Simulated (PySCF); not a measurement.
PySCF input file for trifluoroacetic acid (C2HF3O2), SMILES O=C(O)C(F)(F)F, CAM-B3LYP/def2-TZVP. The structure is a stationary point at PBE-D3(BJ)/def2-SVP. One conformer was computed; it need not be the lowest.

```python
import numpy as np
from pyscf import gto, scf, dft, lo
from pyscf.data import radii
from pyscf.prop.polarizability import rks as pol

mol = gto.M(
    atom='''
    O     1.05476442    1.52135484   -0.00000000
    C    -0.15694709    0.94034066    0.00000000
    O    -1.22130979    1.51091072   -0.00000000
    C    -0.00057475   -0.60350338    0.00000000
    F     0.67839604   -1.00519687    1.09374860
    F    -1.20338424   -1.18633795   -0.00000000
    F     0.67839605   -1.00519688   -1.09374859
    H     0.89682336    2.49143713   -0.00000000
    ''',
    basis='def2-TZVP',
    charge=0,
    spin=0,
    symmetry=True,
    max_memory=1600,
    verbose=4,
)
mf = dft.RKS(mol, xc='cam-b3lyp').density_fit(auxbasis='def2-universal-jkfit')
mf.grids.level = 3
mf.conv_tol = 1e-10
mf.max_cycle = 100
mf.kernel()
mf.analyze()

dm = mf.make_rdm1()
dma, dmb = (dm[0], dm[1]) if dm.ndim == 3 else (dm / 2, dm / 2)
S, Zs, sl = mol.intor('int1e_ovlp'), mol.atom_charges(), mol.aoslice_by_atom()[:, 2:]
def atom_sum(d, blocks=sl):
    return np.array([d[p0:p1].sum() for p0, p1 in blocks])
pop = {'Mulliken': (atom_sum(np.diag(dma @ S)), atom_sum(np.diag(dmb @ S)))}
for name, c in (('lowdin', lo.orth_ao(mol, 'lowdin', pre_orth_ao=None)), ('meta_lowdin', lo.orth_ao(mol, 'meta_lowdin'))):
    c = S @ c
    pop[name] = (atom_sum(np.diag(c.T @ dma @ c)), atom_sum(np.diag(c.T @ dmb @ c)))
orbo = mf.mo_coeff[:, mf.mo_occ > 0]
c = S @ lo.vec_lowdin(lo.iao.iao(mol, orbo), S)
ref = lo.iao.reference_mol(mol).aoslice_by_atom()[:, 2:]
pop['IAO'] = (atom_sum(np.diag(c.T @ dma @ c), ref), atom_sum(np.diag(c.T @ dmb @ c), ref))
for name, (a, b) in pop.items():
    print(name, 'charges', (Zs - a - b).round(4), 'spin', (a - b).round(4))
PS, RS = (dma + dmb) @ S, (dma - dmb) @ S
mayer = np.array([[(PS[a:b, c:d] * PS[c:d, a:b].T + RS[a:b, c:d] * RS[c:d, a:b].T).sum() for c, d in sl] for a, b in sl])
c = S @ lo.orth_ao(mol, 'lowdin', pre_orth_ao=None)
wa, wb = c.T @ dma @ c, c.T @ dmb @ c
wiberg = np.array([[2 * (wa[a:b, e:f]**2 + wb[a:b, e:f]**2).sum() for e, f in sl] for a, b in sl])
for i in range(mol.natm):
    for j in range(i):
        if max(mayer[i, j], wiberg[i, j]) > 0.1:
            print(f'bond order {mol.atom_symbol(j)}{j + 1}-{mol.atom_symbol(i)}{i + 1}: Mayer {mayer[i, j]:.3f}, Wiberg (Lowdin) {wiberg[i, j]:.3f}')
# multipoles about the centre of nuclear charge
Zn = np.array([gto.charge(mol.atom_pure_symbol(i)) for i in range(mol.natm)])
O = Zn @ mol.atom_coords() / Zn.sum()
R = mol.atom_coords() - O
with mol.with_common_orig(O):
    r, rr = mol.intor('int1e_r'), mol.intor('int1e_rr').reshape(3, 3, mol.nao, mol.nao)
dip = (Zs @ R - np.einsum('xij,ij->x', r, dma + dmb)) * 2.541746473
q2 = np.einsum('a,ax,ay->xy', Zs, R, R) - np.einsum('xyij,ij->xy', rr, dma + dmb)
quad = (1.5 * q2 - 0.5 * np.trace(q2) * np.eye(3)) * 1.3450342
print('dipole / D', dip.round(4), 'traceless quadrupole (Buckingham) / D A', quad.round(4))
# charges fitted to the electrostatic potential on shells of 1.4 to 2.0 van der Waals radii
rv = radii.VDW[Zn]
leb = dft.LebedevGrid.MakeAngularGrid(50)[:, :3]
pts = np.vstack([p for s in (1.4, 1.6, 1.8, 2.0) for i in range(mol.natm) for p in [mol.atom_coord(i) + s * rv[i] * leb]
                 for p in [p[(np.linalg.norm(p[:, None] - mol.atom_coords(), axis=2) >= s * rv - 1e-6).all(1)]]])
A = 1 / np.linalg.norm(pts[:, None] - mol.atom_coords(), axis=2)
V = A @ Zs - np.hstack([np.einsum('gij,ij->g', mol.intor('int1e_grids', grids=p), dma + dmb) for p in np.array_split(pts, 40)])
n = mol.natm
esp = np.linalg.solve(np.block([[A.T @ A, np.ones((n, 1))], [np.ones((1, n)), np.zeros((1, 1))]]), np.r_[A.T @ V, mol.charge])[:n]
print('ESP charges', esp.round(4))
p = pol.Polarizability(mf)
p.max_cycle_cphf = 60
try:
    alpha = p.polarizability()
except RuntimeError as err:
    print('polarisability failed:', err)
```

Log of the run:

```
PySCF version 2.14.0

[INPUT] verbose = 4
[INPUT] num. atoms = 8
[INPUT] num. electrons = 56
[INPUT] charge = 0
[INPUT] spin (= nelec alpha-beta = 2S) = 0
[INPUT] symmetry True subgroup None
[INPUT] Mole.unit = angstrom
[INPUT] Symbol           X                Y                Z      unit          X                Y                Z       unit  Magmom
[INPUT]  1 O      1.054764420000   1.521354840000   0.000000000000 AA    1.993215879736   2.874943985882   0.000000000000 Bohr   0.0
[INPUT]  2 C     -0.156947090000   0.940340660000   0.000000000000 AA   -0.296587016147   1.776986311193   0.000000000000 Bohr   0.0
[INPUT]  3 O     -1.221309790000   1.510910720000   0.000000000000 AA   -2.307941016350   2.855207459469   0.000000000000 Bohr   0.0
[INPUT]  4 C     -0.000574750000  -0.603503380000   0.000000000000 AA   -0.001086120090  -1.140456103449   0.000000000000 Bohr   0.0
[INPUT]  5 F      0.678396040000  -1.005196870000   1.093748600000 AA    1.281982719589  -1.899546785570   2.066885303126 Bohr   0.0
[INPUT]  6 F     -1.203384240000  -1.186337950000   0.000000000000 AA   -2.274066636218  -2.241853816678   0.000000000000 Bohr   0.0
[INPUT]  7 F      0.678396050000  -1.005196880000  -1.093748590000 AA    1.281982738487  -1.899546804467  -2.066885284229 Bohr   0.0
[INPUT]  8 H      0.896823360000   2.491437130000   0.000000000000 AA    1.694750532512   4.708133832272   0.000000000000 Bohr   0.0

nuclear repulsion = 334.552366143655
point group symmetry = Cs
symmetry origin: [ 3.37450968e-10 -3.37450988e-10  3.03705987e-09]
symmetry axis x: [ 1.00000000e+00 -1.03708765e-09 -1.73311253e-09]
symmetry axis y: [-1.03708765e-09 -1.00000000e+00 -1.33276061e-10]
symmetry axis z: [ 1.73311253e-09 -1.33276184e-10  1.00000000e+00]
num. orbitals of irrep A' = 141
num. orbitals of irrep A" = 82
number of shells = 81
number of NR pGTOs = 330
number of NR cGTOs = 223
basis = def2-TZVP
ecp = {}


[settings echo left out]
init E= -527.966558411974
HOMO (A') = -0.36705321115608  LUMO (A") = -0.0550609386320247  gap/eV = 8.48974
cycle= 1 E= -526.541669217646  delta_E= 1.42  |g|=  1.4  |ddm|= 2.44
HOMO (A') = -0.284964621177771  LUMO (A") = -0.0381584521432003  gap/eV = 6.71594
cycle= 2 E= -526.067990440171  delta_E= 0.474  |g|= 2.27  |ddm|= 1.64
HOMO (A') = -0.408613534529277  LUMO (A") = -0.0139301267717755  gap/eV = 10.73988
cycle= 3 E= -526.878211195647  delta_E= -0.81  |g|= 0.246  |ddm|= 1.02
HOMO (A') = -0.386735464466003  LUMO (A") = -0.00735076675411506  gap/eV = 10.32358
cycle= 4 E= -526.885736380127  delta_E= -0.00753  |g|= 0.133  |ddm|= 0.17
HOMO (A') = -0.397458889879001  LUMO (A") = -0.00672326002533197  gap/eV = 10.63246
cycle= 5 E= -526.888597675141  delta_E= -0.00286  |g|= 0.0139  |ddm|= 0.0639
HOMO (A') = -0.396991640908858  LUMO (A") = -0.00436380722290863  gap/eV = 10.68395
cycle= 6 E= -526.888636188137  delta_E= -3.85e-05  |g|= 0.00401  |ddm|= 0.011
HOMO (A') = -0.397738293691681  LUMO (A") = -0.00493834933344317  gap/eV = 10.68863
cycle= 7 E= -526.888640152039  delta_E= -3.96e-06  |g|= 0.00134  |ddm|= 0.00405
HOMO (A') = -0.397793410752204  LUMO (A") = -0.00488484829123337  gap/eV = 10.69159
cycle= 8 E= -526.888640656676  delta_E= -5.05e-07  |g|= 0.000436  |ddm|= 0.00151
HOMO (A') = -0.397760112094456  LUMO (A") = -0.00486215079030927  gap/eV = 10.69130
cycle= 9 E= -526.888640692478  delta_E= -3.58e-08  |g|= 0.00021  |ddm|= 0.000343
HOMO (A') = -0.397781016610093  LUMO (A") = -0.00487008776533315  gap/eV = 10.69165
cycle= 10 E= -526.888640701359  delta_E= -8.88e-09  |g|= 4.85e-05  |ddm|= 0.000175
HOMO (A') = -0.397786973015613  LUMO (A") = -0.00487014040443512  gap/eV = 10.69181
cycle= 11 E= -526.888640701989  delta_E= -6.3e-10  |g|= 1.74e-05  |ddm|= 6.05e-05
HOMO (A') = -0.397785881757422  LUMO (A") = -0.00486946286294199  gap/eV = 10.69180
cycle= 12 E= -526.888640702041  delta_E= -5.23e-11  |g|= 7.87e-06  |ddm|= 1.42e-05
HOMO (A') = -0.397786816370722  LUMO (A") = -0.0048698101888931  gap/eV = 10.69182
Extra cycle  E= -526.888640702039  delta_E= 2.05e-12  |g|= 9.9e-06  |ddm|= 8.03e-06
converged SCF energy = -526.888640702039
**** SCF Summaries ****
Total Energy =                        -526.888640702039311
Nuclear Repulsion Energy =             334.552366143654979
One-electron Energy =                -1392.680274658006056
Two-electron Energy =                  531.239267812311823
Two-electron Coulomb Energy =          590.884777114989902
DFT Exchange-Correlation Energy =      -59.645509302678093
HOMO-LUMO gap [eV] =                    10.691816329036476
Wave-function symmetry = A'
occupancy for each irrep:     A'   A"
                              20    8
**** MO energy ****
MO #1 (A" #1), energy= -24.8152156297362 occ= 2
MO #2 (A' #1), energy= -24.8152145858503 occ= 2
MO #3 (A' #2), energy= -24.8140890983052 occ= 2
MO #4 (A' #3), energy= -19.2963157851753 occ= 2
MO #5 (A' #4), energy= -19.241718138874 occ= 2
MO #6 (A' #5), energy= -10.5357551314583 occ= 2
[...]
pop of  1 C 4pz           0.00022
pop of  1 C 3dxy          0.00366
pop of  1 C 3dyz          0.00137
pop of  1 C 3dz^2         0.00196
pop of  1 C 3dxz          0.00694
pop of  1 C 3dx2-y2       0.00605
pop of  1 C 4dxy          0.00098
pop of  1 C 4dyz          0.00052
pop of  1 C 4dz^2         0.00015
pop of  1 C 4dxz          0.00010
pop of  1 C 4dx2-y2       0.00078
pop of  1 C 4f-3          0.00140
pop of  1 C 4f-2          0.00014
pop of  1 C 4f-1          0.00083
pop of  1 C 4f+0          0.00074
pop of  1 C 4f+1          0.00105
pop of  1 C 4f+2          0.00007
pop of  1 C 4f+3          0.00052
pop of  2 O 1s            1.99994
pop of  2 O 2s            1.68306
pop of  2 O 3s            0.00971
pop of  2 O 4s            0.00058
pop of  2 O 5s            0.00006
pop of  2 O 2px           1.55686
pop of  2 O 2py           1.73989
pop of  2 O 2pz           1.39203
pop of  2 O 3px           0.00297
pop of  2 O 3py           0.00509
pop of  2 O 3pz           0.00154
pop of  2 O 4px           0.00019
pop of  2 O 4py           0.00027
pop of  2 O 4pz           0.00012
pop of  2 O 3dxy          0.00611
pop of  2 O 3dyz          0.00091
pop of  2 O 3dz^2         0.00245
pop of  2 O 3dxz          0.00290
pop of  2 O 3dx2-y2       0.00437
pop of  2 O 4dxy          0.00039
pop of  2 O 4dyz          0.00006
pop of  2 O 4dz^2         0.00019
pop of  2 O 4dxz          0.00008
pop of  2 O 4dx2-y2       0.00029
pop of  2 O 4f-3          0.00056
pop of  2 O 4f-2          0.00012
pop of  2 O 4f-1          0.00006
pop of  2 O 4f+0          0.00006
pop of  2 O 4f+1          0.00021
pop of  2 O 4f+2          0.00004
pop of  2 O 4f+3          0.00017
pop of  3 C 1s            1.99991
pop of  3 C 2s            0.87073
pop of  3 C 3s            0.01297
pop of  3 C 4s            0.00073
pop of  3 C 5s            0.00016
pop of  3 C 2px           0.67356
pop of  3 C 2py           0.92941
pop of  3 C 2pz           0.67259
pop of  3 C 3px           0.01622
pop of  3 C 3py           0.01297
pop of  3 C 3pz           0.01494
pop of  3 C 4px           0.00094
pop of  3 C 4py           0.00081
pop of  3 C 4pz           0.00053
pop of  3 C 3dxy          0.00383
pop of  3 C 3dyz          0.00398
pop of  3 C 3dz^2         0.00577
pop of  3 C 3dxz          0.00575
pop of  3 C 3dx2-y2       0.00694
pop of  3 C 4dxy          0.00096
pop of  3 C 4dyz          0.00039
pop of  3 C 4dz^2         0.00040
pop of  3 C 4dxz          0.00047
pop of  3 C 4dx2-y2       0.00031
pop of  3 C 4f-3          0.00082
pop of  3 C 4f-2          0.00025
pop of  3 C 4f-1          0.00035
pop of  3 C 4f+0          0.00064
pop of  3 C 4f+1          0.00084
pop of  3 C 4f+2          0.00046
pop of  3 C 4f+3          0.00045
pop of  4 F 1s            1.99996
pop of  4 F 2s            1.83791
pop of  4 F 3s            0.00517
pop of  4 F 4s            0.00083
pop of  4 F 5s            0.00004
pop of  4 F 2px           1.82956
pop of  4 F 2py           1.90111
pop of  4 F 2pz           1.66951
pop of  4 F 3px           0.00268
pop of  4 F 3py           0.00361
pop of  4 F 3pz           0.00224
pop of  4 F 4px           0.00020
pop of  4 F 4py           0.00017
pop of  4 F 4pz           0.00029
pop of  4 F 3dxy          0.00082
pop of  4 F 3dyz          0.00174
pop of  4 F 3dz^2         0.00237
pop of  4 F 3dxz          0.00305
pop of  4 F 3dx2-y2       0.00069
pop of  4 F 4dxy          0.00010
pop of  4 F 4dyz          0.00021
pop of  4 F 4dz^2         0.00028
pop of  4 F 4dxz          0.00036
pop of  4 F 4dx2-y2       0.00009
pop of  4 F 4f-3          0.00001
pop of  4 F 4f-2          0.00008
pop of  4 F 4f-1          0.00007
pop of  4 F 4f+0          0.00006
pop of  4 F 4f+1          0.00015
pop of  4 F 4f+2          0.00006
pop of  4 F 4f+3          0.00001
pop of  5 F 1s            1.99996
pop of  5 F 2s            1.83175
pop of  5 F 3s            0.00519
pop of  5 F 4s            0.00085
pop of  5 F 5s            0.00004
pop of  5 F 2px           1.60834
pop of  5 F 2py           1.85788
pop of  5 F 2pz           1.92634
pop of  5 F 3px           0.00244
pop of  5 F 3py           0.00380
pop of  5 F 3pz           0.00301
pop of  5 F 4px           0.00032
pop of  5 F 4py           0.00023
pop of  5 F 4pz           0.00014
pop of  5 F 3dxy          0.00313
pop of  5 F 3dyz          0.00042
pop of  5 F 3dz^2         0.00145
pop of  5 F 3dxz          0.00147
pop of  5 F 3dx2-y2       0.00262
pop of  5 F 4dxy          0.00036
pop of  5 F 4dyz          0.00005
pop of  5 F 4dz^2         0.00018
pop of  5 F 4dxz          0.00018
pop of  5 F 4dx2-y2       0.00030
pop of  5 F 4f-3          0.00017
pop of  5 F 4f-2          0.00004
pop of  5 F 4f-1          0.00003
pop of  5 F 4f+0          0.00003
pop of  5 F 4f+1          0.00009
pop of  5 F 4f+2          0.00003
pop of  5 F 4f+3          0.00009
pop of  6 F 1s            1.99996
pop of  6 F 2s            1.83791
pop of  6 F 3s            0.00517
pop of  6 F 4s            0.00083
pop of  6 F 5s            0.00004
pop of  6 F 2px           1.82956
pop of  6 F 2py           1.90111
pop of  6 F 2pz           1.66951
pop of  6 F 3px           0.00268
pop of  6 F 3py           0.00361
pop of  6 F 3pz           0.00224
pop of  6 F 4px           0.00020
pop of  6 F 4py           0.00017
pop of  6 F 4pz           0.00029
pop of  6 F 3dxy          0.00082
pop of  6 F 3dyz          0.00174
pop of  6 F 3dz^2         0.00237
pop of  6 F 3dxz          0.00305
pop of  6 F 3dx2-y2       0.00069
pop of  6 F 4dxy          0.00010
pop of  6 F 4dyz          0.00021
pop of  6 F 4dz^2         0.00028
pop of  6 F 4dxz          0.00036
pop of  6 F 4dx2-y2       0.00009
pop of  6 F 4f-3          0.00001
pop of  6 F 4f-2          0.00008
pop of  6 F 4f-1          0.00007
pop of  6 F 4f+0          0.00006
pop of  6 F 4f+1          0.00015
pop of  6 F 4f+2          0.00006
pop of  6 F 4f+3          0.00001
pop of  7 H 1s            0.61149
pop of  7 H 2s            0.00946
pop of  7 H 3s            0.00628
pop of  7 H 2px           0.00072
pop of  7 H 2py           0.00092
pop of  7 H 2pz           0.00125
 [note: PySCF takes these on meta-Lowdin orbitals]
 ** Mulliken atomic charges  **
charge of    0O =     -0.44127
charge of    1C =      0.49956
charge of    2O =     -0.41130
charge of    3C =      0.76095
charge of    4F =     -0.26343
charge of    5F =     -0.25096
charge of    6F =     -0.26343
charge of    7H =      0.36990
Dipole moment(X, Y, Z, Debye):  1.35429,  1.77466, -0.00000
Mulliken charges [-0.3409  0.2075 -0.2491  0.4935 -0.1561 -0.1421 -0.1561  0.3433] spin [0. 0. 0. 0. 0. 0. 0. 0.]
lowdin charges [ 0.1214 -0.4688  0.1385 -0.6345  0.2007  0.2236  0.2007  0.2184] spin [0. 0. 0. 0. 0. 0. 0. 0.]
meta_lowdin charges [-0.4413  0.4996 -0.4113  0.7609 -0.2634 -0.251  -0.2634  0.3699] spin [0. 0. 0. 0. 0. 0. 0. 0.]
IAO charges [-0.4644  0.5127 -0.4209  0.7986 -0.2757 -0.2628 -0.2757  0.3882] spin [0. 0. 0. 0. 0. 0. 0. 0.]
bond order O1-C2: Mayer 1.244, Wiberg (Lowdin) 1.810
bond order O1-O3: Mayer 0.055, Wiberg (Lowdin) 0.192
bond order C2-O3: Mayer 2.099, Wiberg (Lowdin) 2.723
bond order O1-C4: Mayer -0.003, Wiberg (Lowdin) 0.130
bond order C2-C4: Mayer 0.934, Wiberg (Lowdin) 1.022
bond order O3-C4: Mayer 0.024, Wiberg (Lowdin) 0.159
bond order C2-F5: Mayer 0.011, Wiberg (Lowdin) 0.103
bond order C4-F5: Mayer 1.141, Wiberg (Lowdin) 1.758
bond order C2-F6: Mayer -0.004, Wiberg (Lowdin) 0.104
bond order C4-F6: Mayer 1.184, Wiberg (Lowdin) 1.792
bond order C2-F7: Mayer 0.011, Wiberg (Lowdin) 0.103
bond order C4-F7: Mayer 1.141, Wiberg (Lowdin) 1.758
bond order O1-H8: Mayer 0.850, Wiberg (Lowdin) 0.947
bond order C2-H8: Mayer 0.021, Wiberg (Lowdin) 0.117
dipole / D [ 1.3543  1.7747 -0.    ] traceless quadrupole (Buckingham) / D A [[-6.7447  6.3927  0.    ]
 [ 6.3927  7.0635 -0.    ]
 [ 0.     -0.     -0.3188]]
ESP charges [-0.5438  0.5427 -0.4546  0.529  -0.174  -0.1796 -0.174   0.4543]
Isotropic polarizability 32.519702789
Polarizability anisotropy 9.99149628174
```

The calculation finished and met its thresholds.
